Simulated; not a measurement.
All-electron atom: Mo I in [Kr] 4d5 5p1 (not the ground configuration). Calculated with a radial shooting solver on a logarithmic mesh with Libxc functionals: scalar-relativistic Kohn-Sham, r2SCAN, spin-polarised, spherical densities, finite nucleus; open shells are filled with parallel spins first (spin-orbit coupling, left out, can overturn this in heavy ions); meta-GGA in the generalised Kohn-Sham scheme; Fermi nuclear charge, rms radius 4.4091 fm.

Normalised radial functions P(r) = r R(r), r in bohr:

r	4s up
0.002966	0.0869
0.003988	0.1100
0.005405	0.1376
0.007326	0.1678
0.009928	0.1974
0.01346	0.2199
0.01824	0.2247
0.02471	0.1973
0.03349	0.1219
0.04503	-0.0055
0.06103	-0.1767
0.08271	-0.3314
0.1121	-0.3681
0.1519	-0.1903
0.2059	0.1842
0.279	0.5313
0.3782	0.5134
0.5084	0.0195
0.6891	-0.6863
0.9339	-1.0864
1.266	-0.9414
1.715	-0.5110
2.325	-0.1730
3.151	-0.0335
4.27	-0.0032
5.741	-0.0001
7.78	0.0000
10.54	0.0000
14.29	0.0000

4s up: eigenvalue -68.270 eV, 3 radial nodes at r = 0.0446, 0.179, 0.513 bohr, <r> = 1.12 bohr, 90 % of the charge inside 1.63 bohr.

Timing: the run behind this took 0.24 s of wall time on one thread (processor not recorded).
